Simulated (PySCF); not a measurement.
Input of an EPR job (settings, then geometry in Å):

```
{"job": {"kind": "epr", "basis": "pcH-1"}, "charge": 1, "multiplicity": 2}
C     -2.735292     0.449256    -0.117013
C     -1.559702     0.160876    -0.055052
C     -0.199405    -0.141767     0.010289
N      0.304571    -1.357086     0.171426
O      1.622130    -1.254163     0.186368
C      1.900414     0.044886     0.032258
Br     3.633039     0.654794    -0.004159
N      0.812448     0.756372    -0.079269
H     -3.764641     0.692825    -0.170029
```

Computed with PySCF, UKS B3LYP, def2-TZVP with uncontracted s and p shells and three added tight s functions on Br, pcH-1 on C H N O, non-relativistic, mean-field spin-orbit, GIAO. Geometry: GFN2-xTB; no solvent, vibrations or thermal averaging. Scalar relativity, which matters for contact couplings of copper and heavier atoms, is left out. Couplings are sensitive to structure, and on GFN2-xTB geometries they can be far from those on DFT ones, by a factor of two or more for some ions and for spin on atoms past the first row. Principal g shifts over 0.08 occur, large for a second-order treatment of spin–orbit coupling, so g is rough.

Output of the driver script. The program numbers atoms from 0.

```
UKS, coarse grid
  cycle   1  E = -2911.29780803  |g| = 1.66e+00
  cycle   2  E = -2910.81192516  |g| = 1.24e+00
  cycle   3  E = -2910.93723069  |g| = 9.71e-01
  cycle   4  E = -2911.43368542  |g| = 2.72e-01
  cycle   5  E = -2911.45062451  |g| = 1.80e-01
  cycle   6  E = -2911.46575445  |g| = 6.58e-02
  cycle   7  E = -2911.46763183  |g| = 2.13e-02
  cycle   8  E = -2911.46782417  |g| = 6.96e-03
  cycle   9  E = -2911.46787019  |g| = 4.76e-03
  cycle  10  E = -2911.46788948  |g| = 1.82e-03
  cycle  11  E = -2911.46789329  |g| = 1.70e-03
  cycle  12  E = -2911.46789508  |g| = 7.23e-04
UKS, final grid
  cycle   1  E = -2911.46790063  |g| = 1.27e-03
  cycle   2  E = -2911.46789620  |g| = 2.94e-03
  cycle   3  E = -2911.46790159  |g| = 3.50e-04
  cycle   4  E = -2911.46790167  |g| = 1.24e-04
  cycle   5  E = -2911.46790171  |g| = 7.51e-05
  cycle   6  E = -2911.46790172  |g| = 5.40e-05
  cycle   7  E = -2911.46790172  |g| = 2.07e-05
E = -2911.46790172 Eh   <S^2> = 0.7641 (exact 0.7500)
g shifts (ppm)      1          2          3
  rmc          -230       -230       -230
  gc            -18         48         55
  oz_so        -290       3944     106239
  total        -538       3763     106066
hyperfine (MHz)  atom isotope    a_iso     a_fc   dipolar eigenvalues
    0   13C      15.97      15.60    -22.14    -21.21     43.35
    1   13C     -10.28     -10.29    -12.12     -3.66     15.78
    2   13C     -10.36     -10.68     -3.68      1.52      2.16
    3   14N      15.51      16.98    -22.61    -21.66     44.28
    4   17O      -4.96      -5.64    -21.09      9.83     11.26
    5   13C       5.51       4.17     -8.19     -5.45     13.65
    6  79Br      51.85       0.31   -167.20   -162.27    329.47
    7   14N      -1.12      -1.29     -0.38     -0.02      0.40
    8    1H     -21.52     -21.61    -10.22     -2.62     12.84
```

|g| in the SCF lines is the orbital gradient. In the g block, columns 1 to 3 are the principal axes in rising order; rmc is the relativistic mass correction, gc the gauge correction and oz_so the orbital-Zeeman/spin–orbit term. a_fc is the Fermi-contact part of a_iso, the rest being spin–orbit.

(1) Is the state sound, as far as the log shows?

(2) What are the principal g values and g_iso?

(3) Which couplings shape the isotropic spectrum at natural abundance (0.05 mT or more)? Keep the log's numbering.

(4) How large is the spin–orbit part of a_iso for atom 6 (79Br)?

Answers

(1) The SCF converged after 19 cycles in all, 12 of them on the coarse grid; no stability test was run. ⟨S²⟩ = 0.7641 against the exact 0.7500, so spin contamination is small.

(2) Adding the total shifts to 2.002319 gives 2.00178, 2.00608, 2.10839; their mean shift is 36430 ppm, so g_iso = 2.03875.

(3) atom 6 (79Br, I = 3/2): 51.9 MHz = 1.82 mT in magnitude, a 1:1:1:1 quartet; atom 8 (1H, I = 1/2): -21.5 MHz = 0.75 mT in magnitude, a 1:1 doublet; atom 3 (14N, I = 1): 15.5 MHz = 0.54 mT in magnitude, a 1:1:1 triplet. Together 24 lines to first order. Main isotope only: 79Br (natural samples also hold 49 % 81Br, magnetic too, which adds its own pattern).

(4) a_iso − a_fc = 51.85 − (0.31) = +51.54 MHz.

The species is `[CH+]=[C]c1noc(Br)n1` [radical] (charge +1). The run used 271 basis functions and 14 iterations of the response equations. C2, the radical centre as drawn in `[CH+]=[C]c1noc(Br)n1`, holds a spin population of +0.06 out of 1.

Time: 3.2 min of wall time (grids of density and orbitals included); peak memory 1.1 GiB. Hardware: Arm Neoverse V2, one thread, no GPU, shared host with 96 logical CPUs at a one-minute load of 81.
Labels such as C1 count atoms from 1, the log's own numbers from 0.
